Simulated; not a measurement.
Values are calculated unless marked as measured or tabulated.
Fr+, 86 electrons, occupied as [Hg] 6p5 7d1 (not the ground configuration). Code: a radial shooting solver on a logarithmic mesh with Libxc functionals. Model: scalar-relativistic Kohn-Sham, PBE, spin-unpolarised, spherical densities, finite nucleus; Fermi nuclear charge, rms radius 5.6951 fm.

Unscreened Slater integrals over Kohn-Sham orbitals (cm^-1).

\begin{tabular}{lr}
integral & value \\ \hline
F0(7d,7d) & 22587 \\
F2(7d,7d) & 12584 \\
F4(7d,7d) & 8769.4 \\
F0(7d,6p) & 29708 \\
F2(7d,6p) & 5320.6 \\
G1(7d,6p) & 3719.5 \\
G3(7d,6p) & 2491.7 \\
F0(7d,6s) & 30130 \\
G2(7d,6s) & 2099.4 \\
F0(7d,5d) & 30729 \\
F2(7d,5d) & 2430.4 \\
F4(7d,5d) & 937.86 \\
G0(7d,5d) & 428.75 \\
G2(7d,5d) & 562.85 \\
G4(7d,5d) & 477.76 \\
F0(6p,6p) & 91788 \\
F2(6p,6p) & 50248 \\
F0(6p,6s) & 100510 \\
G1(6p,6s) & 62780 \\
F0(6p,5d) & 112300 \\
F2(6p,5d) & 36678 \\
G1(6p,5d) & 11990 \\
G3(6p,5d) & 10966 \\
F0(6s,6s) & 113660 \\
F0(6s,5d) & 134100 \\
G2(6s,5d) & 24895 \\
F0(5d,5d) & 191420 \\
F2(5d,5d) & 101290 \\
F4(5d,5d) & 68525 \\
\end{tabular}

Derived for the open shells (J is the average intra-shell exchange parameter used in DFT+U). 6p: J = F2/5 = 10050 cm^-1. 7d: Racah B = F2/49 - 5 F4/441 = 157.4 cm^-1, C = 35 F4/441 = 696.0 cm^-1, C/B = 4.42, F4/F2 = 0.697, J = (F2 + F4)/14 = 1525 cm^-1.

Cost: the calculation behind this took 0.17 s of wall time on one thread (processor not recorded).
